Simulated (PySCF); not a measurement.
## Tl(NC)3 at several levels of theory

Computed with PySCF 2.14.0 (density fitting, no spin-orbit coupling) at the geometry relaxed with PBE:

```xyz
7
Tl(NC)3 (singlet)
Tl    0.0000    0.0000    0.0000
N     2.1370    0.0000    0.0000
C     3.3320    0.0000    0.0000
N    -1.0685    1.8507    0.0000
C    -1.6660    2.8856    0.0000
N    -1.0685   -1.8507    0.0000
C    -1.6660   -2.8856    0.0000
```

```csv
level,basis,state,HOMO (eV),gap (eV),charge on Tl1 (e),dipole about the centre of mass (D),largest force component (eV/Å)
PBE,"Tl def2-SVP with ECP60, N def2-SVP, C def2-SVP",singlet,-7.71,2.37,0.83,0.00,0.01
r2SCAN,the same,singlet,-8.11,2.77,0.99,0.00,0.81
PBE0,the same,singlet,-9.18,4.53,1.03,0.00,1.31
revPBE,the same,singlet,-7.67,2.42,0.87,0.00,0.31
TPSSh,the same,singlet,-8.46,3.43,0.99,0.00,0.72
PBE,"Tl x2c-SVPall, N x2c-SVPall, C x2c-SVPall",singlet,-7.70,2.35,0.98,0.00,0.28
```

Charges are Mulliken's, which hang on the basis. The relaxation used the grid (50, 194), these runs (75, 302) or, all-electron (x2c bases, spin-free X2C Hamiltonian), (99, 590).

What does PBE with Tl def2-TZVP with ECP60, N def2-TZVP, C def2-TZVP give here?

state singlet, HOMO (eV) -7.91, gap (eV) 2.46, charge on Tl1 (e) 0.87, dipole about the centre of mass (D) 0.00, largest force component (eV/Å) 0.81. Time: 35 s on 2 threads of Arm Neoverse V1 (shared host), from free ions and atoms.

In the first row's basis the gap widens with exact exchange: 2.4 to 2.8 eV for PBE, revPBE, r2SCAN (none); 3.4 to 4.5 eV for TPSSh, PBE0 (a fixed share).
